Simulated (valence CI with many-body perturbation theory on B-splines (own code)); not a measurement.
# Energy levels of Fm60+

Calculated by relativistic CI+MBPT: four valence electrons over a frozen Dirac-Fock core [Kr], a basis of 7 s, 7 p, 8 d, 6 f, 4 g, 1 h functions for each j, with the one-electron correlation potential Σ1, the two-electron term Σ2, the three-electron term Σ3, Breit, model QED; selected CI, second order for the rest, scaled by the run's own slope (own B-spline code, finite nucleus).

The last digits are not significant, and no measured levels were compared; by estimate large intervals hold to a few tenths of a per cent, small ones and those within an open d or f shell to about a per cent. The list stops below the first excitations out of the core. Only levels of the ground parity were solved; by the run's estimate the other parity begins above the list, which can be wrong where configurations are misplaced.

Levels 1 to 18 of 18, with energies above the lowest level, (4d3/2^4) J=0. "Leading %" is the weight of the configuration and term that name the level; weights of strongly mixed levels are sums over their largest components and can fall short, so below about 35 % the name and the second component can differ from the true leading terms, or belong to a minority configuration. In the jj column 3d3/2^4 stands for four electrons in 3d with j = 3/2.

```
No.  Configuration  Term  J  E (cm⁻¹)  Leading %               Leading jj      g  Second component
  1            4d⁴    ³P  0         0         62          4d3/2^4 (100 %)              22 % 4d⁴ ⁵D
  2            4d⁴    ⁵D  1    676080         52    4d3/2^3 4d5/2 (100 %)  1.492       47 % 4d⁴ ³P
  3            4d⁴    ³F  4    737150         27    4d3/2^3 4d5/2 (100 %)  1.049       27 % 4d⁴ ¹G
  4            4d⁴    ⁵D  2    754920         23     4d3/2^3 4d5/2 (99 %)  1.168       21 % 4d⁴ ¹D
  5            4d⁴    ³F  3    768580         32     4d3/2^3 4d5/2 (99 %)  1.088       20 % 4d⁴ ³G
  6            4d⁴    ⁵D  2   1391600         61   4d3/2^2 4d5/2^2 (99 %)  1.348       15 % 4d⁴ ³P
  7            4d⁴    ⁵D  0   1395100         68   4d3/2^2 4d5/2^2 (99 %)              25 % 4d⁴ ¹S
  8            4d⁴    ³H  4   1412400         41  4d3/2^2 4d5/2^2 (100 %)  1.130       31 % 4d⁴ ⁵D
  9            4d⁴    ⁵D  3   1419400         47   4d3/2^2 4d5/2^2 (99 %)  1.195       26 % 4d⁴ ³G
 10            4d⁴    ³H  5   1438800         65  4d3/2^2 4d5/2^2 (100 %)  1.082       35 % 4d⁴ ³G
 11            4d⁴    ¹I  6   1456100         57  4d3/2^2 4d5/2^2 (100 %)  1.062       43 % 4d⁴ ³H
 12            4d⁴    ³D  1   1464000         47   4d3/2^2 4d5/2^2 (99 %)  1.021       37 % 4d⁴ ³P
 13            4d⁴    ³F  3   1474500         45   4d3/2^2 4d5/2^2 (99 %)  1.037       24 % 4d⁴ ³G
 14            4d⁴    ³G  4   1483000         50  4d3/2^2 4d5/2^2 (100 %)  1.031       42 % 4d⁴ ¹G
 15            4d⁴    ³F  2   1489900         35   4d3/2^2 4d5/2^2 (99 %)  1.062       29 % 4d⁴ ³P
 16            4d⁴    ³F  2   1550100         55   4d3/2^2 4d5/2^2 (99 %)  0.954       27 % 4d⁴ ³P
 17            4d⁴    ³F  4   1574000         64   4d3/2^2 4d5/2^2 (99 %)  1.167       31 % 4d⁴ ¹G
 18            4d⁴    ¹D  2   1638700         54   4d3/2^2 4d5/2^2 (99 %)  1.076       22 % 4d⁴ ³P
```

The ionisation energy to 4d³ ²D3/2 of the next ion comes out as 3988.2 eV (NIST: 3986 ± 10 eV (theoretical)). All 18 levels together are meant to be complete up to 1696800 cm⁻¹.

The run behind this took 49 s of wall time on one thread of Arm Neoverse V1. The host was shared, so the time is rough.
